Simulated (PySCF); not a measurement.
## Substituent chemical shifts

Parent skeleton `[CH3:1][C:2]([F:3])([F:4])[SiH2:5][SH:6]`; one hydrogen on atom 5 is replaced by X. Hydrogens on one atom are averaged.

PySCF calculation with GIAO PBE0/pcSseg-1 shieldings and geometry: GFN2-xTB; averaged over atoms made equivalent by symmetry, fast rotation or ring inversion, a single conformation, non-relativistic Hamiltonian, in vacuum.

Referencing at the same level of theory: ¹³C and ²⁹Si and ¹H vs TMS; ¹⁹F vs CFCl3; ³³S against CS2.

Parent (X = H): C1 25.3, C2 133.8, F3 -126.4, F4 -126.4, Si5 -32.9, S6 -279.9, H(C1) 1.74, H(Si5) 4.72, H(S6) 0.48 ppm. Effects are Δδ = δ(X) − δ(H), positive for deshielding.

Question: Order these by the shift of S6, most shielded first.
A. X = cPr
B. X = F
C. X = SSiH3
D. X = ethynyl
E. X = SCH3
F. X = CH2SiH3

Answer: A (+17.6 ppm), F (+22.2 ppm), E (+25.3 ppm), D (+28.1 ppm), B (+43.5 ppm), C (+57.6 ppm).

Question: Order these by the shift of F3, most shielded first.
A. X = SSiH3
B. X = SCH3
C. X = ethynyl
D. X = CH2SiH3
E. X = iPr

Answer: D (-5.7 ppm), E (-1.8 ppm), C (+1.9 ppm), A (+6.1 ppm), B (+13.7 ppm).

Question: Order these by the shift of Si5, most shielded first.
A. X = ethynyl
B. X = SSiH3
C. X = CH2SiH3
D. X = isopropenyl
E. X = iPr
F. X = SCH3

Answer: A (-5.0 ppm), D (+12.1 ppm), C (+26.7 ppm), E (+28.5 ppm), B (+34.5 ppm), F (+48.4 ppm).

Unscaled 19F shifts against computed CFCl3 carry errors that often reach 10 to 50 ppm.

Time and hardware: 10 timed runs behind this (PBE0/pcSseg-1 NMR shielding; inputs of 12 to 21 atoms) took 27 to 82 s of wall time each (median 52 s), on one thread of Arm Neoverse N1 or Arm Neoverse V1. The hosts were shared with other jobs.
